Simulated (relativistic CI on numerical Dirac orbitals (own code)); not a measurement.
## Inner-shell lines of Co¹⁰⁺

Computed by Dirac-Coulomb-Breit CI, orbitals from a KLI potential per configuration, model QED (radiative potential, 1s self-energy scaled to tabulated hydrogen-like ionisation energies), unscaled Slater integrals (own radial code, finite nucleus).

Configurations in the expansion (outside the closed core 1s2 2s2): 2p6 3s2 3p5, 2p5 3s2 3p5 3d, 2p5 3s2 3p5 4s, 2p5 3s2 3p5 4d, 2p5 3s 3p6 4d, 2p5 3s 3p6 4s, 2p6 3s 3p6. Levels of other configurations are missing.

The table holds the strongest lines. The upper levels have an inner-shell vacancy. Auger decay, open to those above the ionisation limit, is not computed, and radiative decays to configurations outside the model are missing too. Absolute energies can be off by a few tenths of a per cent, and with unscaled integrals term splittings come out 10 to 25 % too wide, so close lines can change order. LS names give the leading component, which can be well under half, for lower levels too. Brackets number the levels in order of energy.

| E (eV) | Upper | Lower | A (s⁻¹) | gA (s⁻¹) |
| --- | --- | --- | --- | --- |
| 821.50 | 2p5 3s2 3p5 3d 2F_5/2 [28] | 2p6 3s2 3p5 2P°_3/2 [1] | 1.10e+12 | 6.57e+12 |
| 823.20 | 2p5 3s2 3p5 3d 2D_3/2 [38] | 2p6 3s2 3p5 2P°_1/2 [2] | 1.76e+12 | 7.03e+12 |
| 824.34 | 2p5 3s2 3p5 3d 4D_1/2 [40] | 2p6 3s2 3p5 2P°_1/2 [2] | 3.28e+12 | 6.55e+12 |
| 825.62 | 2p5 3s2 3p5 3d 2D_3/2 [38] | 2p6 3s2 3p5 2P°_3/2 [1] | 4.38e+12 | 1.75e+13 |
| 826.50 | 2p5 3s2 3p5 3d 4F_5/2 [39] | 2p6 3s2 3p5 2P°_3/2 [1] | 3.62e+12 | 2.17e+13 |
| 827.50 | 2p5 3s2 3p5 3d 2F_5/2 [41] | 2p6 3s2 3p5 2P°_3/2 [1] | 2.00e+12 | 1.20e+13 |
| 829.27 | 2p5 3s2 3p5 3d 2P_3/2 [47] | 2p6 3s2 3p5 2P°_1/2 [2] | 1.76e+12 | 7.05e+12 |
| 831.70 | 2p5 3s2 3p5 3d 2P_3/2 [47] | 2p6 3s2 3p5 2P°_3/2 [1] | 1.85e+12 | 7.39e+12 |
| 832.31 | 2p5 3s2 3p5 3d 2S_1/2 [51] | 2p6 3s2 3p5 2P°_1/2 [2] | 3.70e+12 | 7.40e+12 |
| 834.74 | 2p5 3s2 3p5 3d 2S_1/2 [51] | 2p6 3s2 3p5 2P°_3/2 [1] | 6.66e+12 | 1.33e+13 |
| 835.15 | 2p5 3s2 3p5 3d 2D_5/2 [52] | 2p6 3s2 3p5 2P°_3/2 [1] | 2.05e+12 | 1.23e+13 |
| 835.65 | 2p5 3s2 3p5 3d 2D_3/2 [57] | 2p6 3s2 3p5 2P°_1/2 [2] | 5.89e+12 | 2.36e+13 |
| 836.05 | 2p5 3s2 3p5 3d 2F_5/2 [54] | 2p6 3s2 3p5 2P°_3/2 [1] | 1.54e+12 | 9.26e+12 |
| 836.99 | 2p5 3s2 3p5 3d 2D_3/2 [60] | 2p6 3s2 3p5 2P°_1/2 [2] | 4.58e+12 | 1.83e+13 |
| 838.08 | 2p5 3s2 3p5 3d 2D_3/2 [57] | 2p6 3s2 3p5 2P°_3/2 [1] | 2.05e+12 | 8.19e+12 |
| 838.76 | 2p5 3s2 3p5 3d 2P_1/2 [61] | 2p6 3s2 3p5 2P°_1/2 [2] | 7.13e+12 | 1.43e+13 |
| 839.08 | 2p5 3s2 3p5 3d 2D_5/2 [59] | 2p6 3s2 3p5 2P°_3/2 [1] | 7.89e+12 | 4.73e+13 |
| 839.42 | 2p5 3s2 3p5 3d 2D_3/2 [60] | 2p6 3s2 3p5 2P°_3/2 [1] | 1.14e+13 | 4.54e+13 |
| 840.69 | 2p5 3s2 3p5 3d 2S_1/2 [62] | 2p6 3s2 3p5 2P°_1/2 [2] | 4.88e+12 | 9.76e+12 |
| 841.19 | 2p5 3s2 3p5 3d 2P_1/2 [61] | 2p6 3s2 3p5 2P°_3/2 [1] | 9.94e+12 | 1.99e+13 |
| 841.28 | 2p5 3s2 3p5 3d 2P_3/2 [63] | 2p6 3s2 3p5 2P°_1/2 [2] | 6.39e+12 | 2.56e+13 |
| 844.13 | 2p5 3s2 3p5 3d 2D_5/2 [65] | 2p6 3s2 3p5 2P°_3/2 [1] | 3.20e+12 | 1.92e+13 |
| 844.42 | 2p5 3s2 3p5 3d 2P_3/2 [66] | 2p6 3s2 3p5 2P°_3/2 [1] | 1.67e+12 | 6.69e+12 |
| 855.35 | 2p5 3s2 3p5 3d 2P_1/2 [67] | 2p6 3s2 3p5 2P°_1/2 [2] | 3.06e+12 | 6.13e+12 |
| 950.52 | 2p5 3s2 3p5 4d 2D_5/2 [100] | 2p6 3s2 3p5 2P°_3/2 [1] | 1.45e+12 | 8.73e+12 |
| 950.81 | 2p5 3s2 3p5 4d 2S_1/2 [101] | 2p6 3s2 3p5 2P°_3/2 [1] | 3.04e+12 | 6.07e+12 |
| 951.03 | 2p5 3s2 3p5 4d 2P_3/2 [102] | 2p6 3s2 3p5 2P°_3/2 [1] | 2.29e+12 | 9.14e+12 |
| 953.76 | 2p5 3s2 3p5 4d 2D_3/2 [122] | 2p6 3s2 3p5 2P°_1/2 [2] | 1.48e+12 | 5.93e+12 |
| 954.24 | 2p5 3s2 3p5 4d 4D_1/2 [124] | 2p6 3s2 3p5 2P°_1/2 [2] | 3.70e+12 | 7.39e+12 |
| 955.01 | 2p5 3s 3p6 4d 2P°_3/2 [173] | 2p6 3s 3p6 2S_1/2 [3] | 3.28e+12 | 1.31e+13 |
| 957.40 | 2p5 3s2 3p5 4d 2F_5/2 [126] | 2p6 3s2 3p5 2P°_3/2 [1] | 1.88e+12 | 1.13e+13 |
| 967.86 | 2p5 3s2 3p5 4d 2D_5/2 [141] | 2p6 3s2 3p5 2P°_3/2 [1] | 1.16e+12 | 6.98e+12 |
| 968.41 | 2p5 3s 3p6 4d 2P°_3/2 [180] | 2p6 3s 3p6 2S_1/2 [3] | 2.34e+12 | 9.37e+12 |
| 969.96 | 2p5 3s2 3p5 4d 2F_5/2 [151] | 2p6 3s2 3p5 2P°_3/2 [1] | 1.65e+12 | 9.89e+12 |
| 970.27 | 2p5 3s2 3p5 4d 2D_3/2 [153] | 2p6 3s2 3p5 2P°_3/2 [1] | 2.42e+12 | 9.70e+12 |

Run time: the run behind this took 0.26 s on one thread (processor not recorded).
